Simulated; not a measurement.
Isoelectronic series with 29 electrons, each ion in its NIST ground configuration. Calculated with a radial shooting solver on a logarithmic mesh with Libxc functionals: Dirac Kohn-Sham, LDA (Slater exchange, Perdew-Wang correlation), spin-unpolarised, spherical densities, finite nucleus; Fermi nuclear charge, rms radius of each element as measured or else 0.836 A^(1/3) + 0.57 fm. Total energies (hartree) and orbital eigenvalues (eV) (* marks an orbital that is empty in some or all of the ions):

| ion | configuration | E (hartree) | 4d3/2* | 4p3/2* | 4p1/2* | 4s1/2 | 3d5/2 |
|---|---|---|---|---|---|---|---|
| Gd35+ | [Ar] 3d10 4s1 | -10561.5450 | -1277.184 | -1393.986 | -1442.508 | -1514.500 | -2508.127 |
| Tm40+ | [Ar] 3d10 4s1 | -12556.6743 | -1639.085 | -1771.814 | -1844.192 | -1927.063 | -3172.407 |
| W45+ | [Ar] 3d10 4s1 | -14755.7184 | -2046.125 | -2194.967 | -2299.646 | -2393.919 | -3912.505 |
| Au50+ | [Ar] 3d10 4s1 | -17170.6546 | -2498.818 | -2663.998 | -2811.680 | -2917.952 | -4728.511 |
| Po55+ | [Ar] 3d10 4s1 | -19815.7511 | -2997.755 | -3179.530 | -3383.726 | -3502.634 | -5620.547 |
| Ac60+ | [Ar] 3d10 4s1 | -22708.6701 | -3543.601 | -3742.259 | -4020.003 | -4152.220 | -6588.753 |
| Pu65+ | [Ar] 3d10 4s1 | -25870.4609 | -4137.099 | -4352.954 | -4725.749 | -4871.810 | -7633.294 |
| Es70+ | [Ar] 3d10 4s1 | -29330.4596 | -4779.045 | -5012.430 | -5507.617 | -5668.185 | -8754.296 |
| Rf75+ | [Ar] 3d10 4s1 | -33120.8694 | -5470.331 | -5721.598 | -6374.076 | -6549.003 | -9951.943 |
| Mt80+ | [Ar] 3d10 4s1 | -37287.7613 | -6211.897 | -6481.403 | -7336.321 | -7524.629 | -11226.35 |

Timing: 10 timed runs behind this needed 0.08 to 0.09 s of wall time each (median 0.09 s), on one thread (processor not recorded).
